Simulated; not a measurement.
The pair A = BFH2 (SMILES BF) (first 4 atoms), B = H2O (SMILES O); geometry from B3LYP-D3(BJ)/def2-TZVP.
(charge 0, multiplicity 1):
```csv
atom,x (Å),y (Å),z (Å)
B,-0.3208,0.5431,1.3224
F,-0.5859,-0.6921,0.7760
H,0.7139,1.0478,0.9814
H,-1.2811,1.2327,1.5314
O,0.1006,0.1106,2.9965
H,0.8454,-0.5068,2.9704
H,-0.6474,-0.3673,3.3822
```

Cores are frozen in the correlated methods. MP2 and its Hartree–Fock in aug-cc-pVQZ are density fitted.

Programs: an electronic-structure code. Each number belongs to the level named beside it.

The counterpoise-corrected interaction energy is E(AB) − E(A in the pair's basis) − E(B in the pair's basis). Total energies (hartree):

```
level                          AB  A in the pair's basis  B in the pair's basis
-------------------  ------------  ---------------------  ---------------------
HF/aug-cc-pVTZ       -201.4392409           -125.3589996            -76.0598333
MP2/aug-cc-pVTZ      -202.0836245           -125.7273958            -76.3296744
HF/aug-cc-pVQZ       -201.4532810           -125.3676798            -76.0650556
MP2/aug-cc-pVQZ      -202.1417525           -125.7621255            -76.3519993
CCSD(T)/aug-cc-pVTZ  -202.1212359           -125.7520226            -76.3429972
```

Work out the counterpoise-corrected interaction energy at the basis-set limit: extrapolate the MP2 correlation part as X⁻³, take Hartree–Fock from the larger set, and add the CCSD(T) − MP2 difference of aug-cc-pVTZ.


1. Differences (1 hartree = 627.509 kcal/mol): HF/aug-cc-pVTZ -12.806; MP2/aug-cc-pVTZ -16.663; HF/aug-cc-pVQZ -12.893; MP2/aug-cc-pVQZ -17.337; CCSD(T)/aug-cc-pVTZ -16.451.
2. Correlation parts, MP2 less HF: -3.857 in aug-cc-pVTZ (X = 3), -4.444 in aug-cc-pVQZ (X = 4).
3. Limit (4³·(-4.444) − 3³·(-3.857))/(4³ − 3³) = -4.873; with HF/aug-cc-pVQZ it gives -17.765.
4. CCSD(T) less MP2 in aug-cc-pVTZ: 0.212.
Result: -17.55 kcal/mol, against -16.66 at MP2/aug-cc-pVTZ. It is an estimate of this method's limit, not of the exact value.
